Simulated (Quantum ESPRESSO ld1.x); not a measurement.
Species: the mendelevium ion Md2+. Configuration: [Rn] 5f13. Method: Dirac Kohn-Sham, relativistic LDA (MacDonald-Vosko exchange, VWN5 correlation), spin-unpolarised, spherical densities, point nucleus; open shells fill j = l - 1/2 first; computed with ld1.x of Quantum ESPRESSO 7.5.

Spin-orbit splittings of the eigenvalues, e(l+1/2) - e(l-1/2), with zeta = 2 splitting/(2l+1) and mean radii in bohr:

shell  occ.  splitting (eV)  zeta (eV)  <r> j=l-1/2  <r> j=l+1/2
2p        6            6062       4041      0.03899      0.05048
3p        6            1433      955.5       0.1193       0.1398
3d       10           274.6      109.8       0.1198       0.1257
4p        6           391.4      261.0       0.2722       0.3112
4d       10           69.38      27.75       0.3043       0.3154
4f       14           19.48      5.566       0.2973       0.3026
5p        6           103.0      68.64       0.5736       0.6559
5d       10           15.21      6.086       0.7148       0.7431
5f       13           2.156     0.6161        1.059        1.101
6p        6           15.51      10.34        1.376        1.659
6d        0          0.8370     0.3348        2.522        2.659
6f        0         0.01700   0.004857        7.349        7.411
7p        0           1.905      1.270        3.749        4.361

Cost: the calculation behind this took 1.1 s (wall time) on one thread of Intel Xeon at 2.6 GHz. The host was shared with other jobs.
